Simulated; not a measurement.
Reactions of CH4FGeN (`N=[C](F)[GeH3]`).

Calculated with an electronic-structure code (gas phase, PBE0-D4/def2-TZVP geometries, no zero-point term in ΔE). CCSD(T)/CBS adds triple-zeta CCSD(T) − MP2 to the extrapolated MP2 energy (def2 sets, frozen cores). This one scheme is used for every species. DFT in def2-TZVPP. For Ge outer-core shells are correlated without core-valence functions, which leaves a few kJ/mol of doubt a bond. Scalar relativity is left out up to krypton. Each species was taken in one conformer, which may not be the lowest.

```json
{"reaction": "`N=[C](F)[GeH3]` + `NC=O` → `O=C[NH][GeH3]` + `N=CF`", "MP2/CBS(def2) (eV)": "-0.38", "PBE0-D4 (eV)": "-0.29", "r2SCAN-D4 (eV)": "-0.29", "B2PLYP (eV)": "-0.34"}
{"reaction": "`N=[C](F)[GeH3]` + `O=CO` → `O=[C](O)[GeH3]` + `N=CF`", "MP2/CBS(def2) (eV)": "0.03", "PBE0-D4 (eV)": "0.02", "r2SCAN-D4 (eV)": "0.03", "B2PLYP (eV)": "0.02"}
{"reaction": "`N=[C](F)[GeH3]` + `N=C=S` → `S=C=[N][GeH3]` + `N=CF`", "MP2/CBS(def2) (eV)": "-0.76", "PBE0-D4 (eV)": "-0.66", "r2SCAN-D4 (eV)": "-0.62", "B2PLYP (eV)": "-0.73"}
{"reaction": "`N=[C](F)[GeH3]` + NH₃ → `N=[C](N)[GeH3]` + H–F", "MP2/CBS(def2) (eV)": "-0.36", "PBE0-D4 (eV)": "-0.26", "r2SCAN-D4 (eV)": "-0.18", "B2PLYP (eV)": "-0.19"}
{"reaction": "`N=[C](F)[GeH3]` + `CC(O)=S` → `CC(=S)[O][GeH3]` + `N=CF`", "MP2/CBS(def2) (eV)": "-0.18", "PBE0-D4 (eV)": "-0.09", "r2SCAN-D4 (eV)": "-0.11", "B2PLYP (eV)": "-0.16"}
{"reaction": "`N=[C](F)[GeH3]` + `O[SiH2]O` → `O[SiH2][O][GeH3]` + `N=CF`", "MP2/CBS(def2) (eV)": "-0.56", "PBE0-D4 (eV)": "-0.51", "r2SCAN-D4 (eV)": "-0.53", "B2PLYP (eV)": "-0.59"}
{"reaction": "`N=[C](F)[GeH3]` + H₂ → `N=CF` + GeH₄", "MP2/CBS(def2) (eV)": "-0.34", "PBE0-D4 (eV)": "-0.43", "r2SCAN-D4 (eV)": "-0.38", "B2PLYP (eV)": "-0.45"}
{"reaction": "`N=[C](F)[GeH3]` + `CC#CO` → `CC#C[O][GeH3]` + `N=CF`", "MP2/CBS(def2) (eV)": "-0.60", "PBE0-D4 (eV)": "-0.52", "r2SCAN-D4 (eV)": "-0.56", "B2PLYP (eV)": "-0.62"}
{"reaction": "`N=[C](F)[GeH3]` + SiH₄ → `N=C(F)[SiH3]` + GeH₄", "MP2/CBS(def2) (eV)": "-0.07", "PBE0-D4 (eV)": "-0.09", "r2SCAN-D4 (eV)": "-0.10", "B2PLYP (eV)": "-0.08"}
```

Problem. Give the CCSD(T)/CBS values in the same order. (Best estimate.)

Solution. Computed: -0.36, 0.03, -0.71, -0.26, -0.16, -0.55, -0.39, -0.56, -0.08 eV.

Largest T1 diagnostic: 0.019, for `N=C=S`.

Wall-clock times of runs on species here (2 to 11 atoms): PBE0-D4/def2-TZVPP single point (21 runs), 0.05 to 17 s each on 2 to 4 threads; r2SCAN-D4/def2-TZVPP single point (21 runs), 0.2 to 20 s each on 2 to 4 threads; PBE0-D4/def2-TZVP relaxation (21 runs), 0.15 s to 2.3 min each on 2 to 4 threads; CCSD(T)/def2-TZVPP single point (21 runs), 0.1 s to 7.3 min each on 2 to 4 threads, plus one NVIDIA H100 GPU for one of the runs; PBE0-D4/def2-TZVP vibrational analysis (19 runs), 0.15 s to 4.2 min each on 2 to 4 threads. They ran on various AMD EPYC, Arm Neoverse and Intel Xeon processors (where recorded). Some hosts and some GPUs were shared, so the times are rough. The program was a development build.
